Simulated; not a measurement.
Computed order of ionisation of copernicium. At each step one electron was removed from each of the four highest sub-shells of the ion before, moves of one valence electron (up to charge 6) and the configuration listed by NIST were tried, and the lowest configuration was kept. Calculated with a radial shooting solver on a logarithmic mesh with Libxc functionals: non-relativistic Kohn-Sham, PBE, spin-polarised, spherical densities, point nucleus. Open shells are filled with parallel spins first.

species  lowest configuration found  margin to the next tried (eV)  IE (eV)
Cn               [Rn] 5f14 6d10 7s2                          3.049    7.774
Cn+              [Rn] 5f14 6d10 7s1                          4.386   14.851
Cn2+                 [Rn] 5f14 6d10                         10.450   34.316
Cn3+                  [Rn] 5f14 6d9                         13.169   46.801
Cn4+                  [Rn] 5f14 6d8                         15.892   59.923
Cn5+                  [Rn] 5f14 6d7                         18.592   73.578
Cn6+                  [Rn] 5f14 6d6                         21.242   87.682
Cn7+                  [Rn] 5f14 6d5                         45.108   106.60
Cn8+                  [Rn] 5f14 6d4                         41.648   122.06
Cn9+                  [Rn] 5f14 6d3                         43.185   137.89
Cn10+                 [Rn] 5f14 6d2                         44.819   154.04
Cn11+                 [Rn] 5f14 6d1                         46.566   170.46
Cn12+                     [Rn] 5f14                         48.447   237.60
Cn13+                 [Hg] 5f14 6p5                         29.449   256.44

Relativity is left out here, which matters for elements this heavy. Open shells are spherical and high-spin; term and fine-structure splittings are not resolved.

Time and hardware: 15 timed runs behind this needed 0.34 to 5.4 s of wall time each (median 0.35 s), on one thread (processor not recorded).
